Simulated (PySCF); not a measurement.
A side-by-side comparison of computed properties.

First species: C4H4ClOP.
SMILES: `CC1=PC=C(Cl)O1`

Second species: C6H6FOP.
Z-matrix (Å and degrees, GFN2-xTB geometry), rows numbered from 1:
```
C 
O   1  1.4060
C   2  1.3568  1  119.20
C   3  1.3918  2  124.58  1     0.02
C   4  1.3862  3  122.91  2   180.00
C   5  1.3759  4  124.41  3    -0.02
P   6  1.7333  5  125.50  4     0.01
C   3  1.3970  2  114.99  1  -179.99
F   8  1.3555  3  116.44  2     0.00
H   1  1.0949  2  111.57  3   -61.45
H   1  1.0888  2  105.41  3  -179.95
H   1  1.0949  2  111.58  3    61.53
H   4  1.0786  3  119.18  2    -0.03
H   5  1.0823  4  117.28  3   179.99
H   6  1.0813  5  118.45  4  -179.98
```

Levels: CAM-B3LYP/def2-SVPD for dipole moment, HOMO energy, LUMO energy, HOMO–LUMO gap, static isotropic polarisability and electronic spatial extent ⟨r²⟩ about the centre of nuclear charge; TDDFT CAM-B3LYP/def2-SVPD for lowest singlet excitation; TDA CAM-B3LYP/def2-SVPD for lowest triplet excitation (Tamm–Dancoff); GFN2-xTB for rotational constant A and rotational constant C. Geometries: GFN2-xTB. All species are isolated and taken at one optimised geometry, non-relativistic unless stated. Electronic properties by PySCF.

The conformers computed, where there is a choice (atom-mapped SMILES and torsion angles):
- `[CH3:1][O:2][c:3]1[cH:4][cH:5][cH:6][p:7][c:8]1[F:9]`: C1–O2–C3–C4 0°

**Question.** Which of the two has the higher LUMO energy, and by how much?

**Answer.** The first: 0.06 eV against -0.55 eV, a difference of 0.61 eV.

**Question.** Which of the two has the higher HOMO–LUMO gap, and by how much?

**Answer.** The first: 7.89 eV against 7.65 eV, a difference of 0.24 eV.

**Question.** Which of the two has the higher S1 energy, and by how much?

**Answer.** The first: 5.10 eV against 4.54 eV, a difference of 0.56 eV.

**Question.** Which has the higher dipole moment?

**Answer.** The second: 3.91 D against 0.93 D, a difference of 2.98 D.

**Question.** Which has the higher T1 energy?

**Answer.** The second: 3.20 eV against 3.06 eV, a difference of 0.14 eV.

**Question.** Which has the higher rotational constant C?

**Answer.** The first: 0.944 GHz against 0.799 GHz, a difference of 0.145 GHz.

**Question.** Which of the two has the higher static isotropic polarisability, and by how much?

**Answer.** The second: 99.2 au against 87.3 au, a difference of 11.9 au.

**Question.** Which has the higher rotational constant A?

**Answer.** The first: 3.802 GHz against 2.299 GHz, a difference of 1.503 GHz.

On the first: In wavenumbers S1 is 41200 cm⁻¹ (1 eV = 8065.54 cm⁻¹). A dipole of 0.93 D is allowed in Cs, and pure rotational transitions are dipole-allowed.

On the second: S1 lies 3.11 eV below the HOMO–LUMO gap; its leading configuration is HOMO→LUMO, weight 0.75. No computed singlet falls in the visible range (750 to 380 nm, 1.65 to 3.26 eV); S1 lies 1.28 eV above its blue end.

Cost: of two timed runs behind this (TDDFT CAM-B3LYP/def2-SVPD; inputs of 11 to 15 atoms), the shorter took 48 s of wall time and the longer 65 s, on one thread (processor not recorded).
